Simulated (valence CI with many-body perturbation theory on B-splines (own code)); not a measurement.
Results of a calculation; reference values are marked as such.
# Cm82+: what the settings do

Level of theory: valence CI with perturbative core correlation (CI+MBPT): four valence electrons over a frozen Dirac-Fock core [Ne], radial functions for each j: 6 s, 6 p, 5 d, 3 f, 1 g, with the one-electron correlation potential Σ1 (screened to all orders), the two-electron term Σ2, the three-electron term Σ3, Breit, model QED; selected single and double excitations, second order for the rest, scaled by the run's own slope (own B-spline code, finite nucleus).

The last digits are not significant, and no measured levels were compared; by estimate large intervals hold to a few tenths of a per cent, small ones and those within an open d or f shell to about a per cent.

The reference run has the lowest level (3s^2 3p1/2^2) J=0 and an ionisation energy of 12743.9 eV. Its largest variational space holds 10000 state functions.

Levels are named by their leading jj configuration (3d3/2^4 stands for four electrons in 3d with j = 3/2), which in mixed levels can hold well under half, so a name can repeat and another be missing.

Changed runs:
A. hole-hole ladder in Σ2 on → off
B. correlating orbitals by l 3 3 3 2 1 → 4 4 0 0 0
C. highest l with Σ1, explicit Σ2 and valence Breit (higher l get mean screening factors) 3 → 2
D. scale of Σ1 1 → 2 (bad on purpose)

Excitation energies of the reference run in cm⁻¹, and shifts in cm⁻¹:

| Level | Reference | A | B | C | D |
| --- | --- | --- | --- | --- | --- |
| (3s^2 3p1/2 3p3/2) J=1 | 10352100 | -211 | -476 | -63 | +3329 |
| (3s^2 3p1/2 3p3/2) J=2 | 10448000 | -169 | +318 | -37 | +3324 |
| (3s 3p1/2^2 3p3/2) J=2 | 12482100 | -116 | -308 | -69 | +367 |
| (3s 3p1/2^2 3p3/2) J=1 | 12737700 | -137 | +980 | +54 | +417 |
| (3s^2 3p1/2 3d3/2) J=2 | 12822800 | -537 | +1825 | +57 | +565 |
| (3s^2 3p1/2 3d3/2) J=1 | 13400900 | -405 | +3549 | +231 | +521 |
| (3s 3p1/2^2 3d3/2) J=1 | 15007200 | -468 | +2295 | +221 | -2406 |
| (3s 3p1/2^2 3d3/2) J=2 | 15095800 | -464 | +2734 | +197 | -2402 |
| (3s^2 3p1/2 3d5/2) J=2 | 15228000 | -539 | +1974 | +171 | +3009 |
| (3s^2 3p1/2 3d5/2) J=3 | 15255400 | -541 | +2763 | +108 | +3033 |
| (3s 3p1/2^2 3d5/2) J=3 | 17361600 | -476 | +2597 | +111 | +45 |
| (3s 3p1/2^2 3d5/2) J=2 | 17525500 | -467 | +3720 | +240 | +39 |
| Ionisation energy (eV) | 12743.9 | -0.067 | -0.3 | -0.017 | +1.4 |

Timing: 5 timed runs behind this took 6.3 to 9.7 s of wall time each (median 9.2 s), on one thread of Intel Xeon 6975P-C (Granite Rapids). The hosts were shared with other jobs, which can slow a run.
